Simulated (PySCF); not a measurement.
Choosing a molecule for a target property.

Species are written as SMILES; each is one conformer at its optimised geometry, gas phase, non-relativistic unless stated. Electronic properties by PySCF.

Dipoles, sizes and rotational constants follow the conformer. The torsions of the flexible species, by atom-mapped SMILES:
- `[O:1]=[CH:2][c:3]1[cH:4][cH:5][cH:6][cH:7][n:8]1`: O1–C2–C3–C4 0°
- `[O:1]=[S:2](=[O:3])([F:4])[C:5]([F:6])([F:7])[C:8]([F:9])([F:10])[F:11]`: O1–S2–C5–F6 153°, S2–C5–C8–F9 -84°
- `[CH:1]#[C:2][C+:3]([CH3:4])[CH2:5][O:6][CH3:7]`: C2–C3–C5–O6 180°, C3–C5–O6–C7 -179°
- `[O:1]=[S:2](=[O:3])([OH:4])[c:5]1[cH:6][cH:7][c:8]([SH:9])[cH:10][cH:11]1`: O1–S2–C5–C6 152°, H–O4–S2–O1 -123°, H–S9–C8–C7 -1°
- `[CH2:1]=[C:2]([C:3]#[N:4])[C:5]([CH3:6])=[C:7]=[O:8]`: C1–C2–C5–C6 0°
- `[CH3:1][C@H:2]([Cl:3])[CH2:4][OH:5]`: C1–C2–C4–O5 -177°, H–O5–C4–C2 -55°
- `[O:1]=[C:2]([F:3])[c:4]1[cH:5][cH:6][cH:7][c:8]([SiH3:9])[cH:10]1`: O1–C2–C4–C5 180°

Problem. Wanted: smallest rotational constant below 0.6 GHz (GFN2-xTB) and HOMO energy above -11 eV (PBE0/pcSseg-1), at GFN2-xTB geometries. Which candidate meets both?
A. `O=Cc1ccccn1`
B. `C#C[C+](C)COC`
C. `O=S(=O)(F)C(F)(F)C(F)(F)F`
D. `O=S(=O)(O)C1=CC=C(S)C=C1`

Solution. D. Computed values:
```csv
species,smallest rotational constant,HOMO energy
O=S(=O)(O)C1=CC=C(S)C=C1,0.382 GHz,-7.07 eV
O=S(=O)(F)C(F)(F)C(F)(F)F,0.799 GHz,-10.55 eV
C#C[C+](C)COC,1.158 GHz,-12.30 eV
O=Cc1ccccn1,1.255 GHz,-7.56 eV
```

Problem. Wanted: HOMO–LUMO gap between 5.8 eV and 7 eV (PBE0/pcSseg-1) and dipole moment above 1.8 D (PBE0/pcSseg-1), at GFN2-xTB geometries. Which candidate meets both?
A. `C[C@H](Cl)CO`
B. `O=C(F)c1cccc([SiH3])c1`
C. `C=C(C#N)C(C)=C=O`
D. `c1cc(ccc1S)S(O)(=O)=O`
E. `O=Cc1ccccn1`
F. `O=S(=O)(F)C(F)(F)C(F)(F)F`

Solution. B. Computed values:
```
                  species  HOMO–LUMO gap  dipole moment
         C=C(C#N)C(C)=C=O        5.28 eV         4.91 D
              O=Cc1ccccn1        5.38 eV         3.79 D
    c1cc(ccc1S)S(O)(=O)=O        5.65 eV         4.32 D
   O=C(F)c1cccc([SiH3])c1        5.99 eV         3.94 D
             C[C@H](Cl)CO        8.73 eV         1.91 D
O=S(=O)(F)C(F)(F)C(F)(F)F        9.78 eV         1.65 D
```

Time and hardware: 7 timed runs behind this (PBE0/pcSseg-1 NMR shielding; inputs of 11 to 17 atoms) took 11 to 88 s of wall time each (median 32 s), on one thread of various Arm Neoverse and Intel Xeon processors (where recorded). Some hosts were shared with other jobs, which can slow a run.
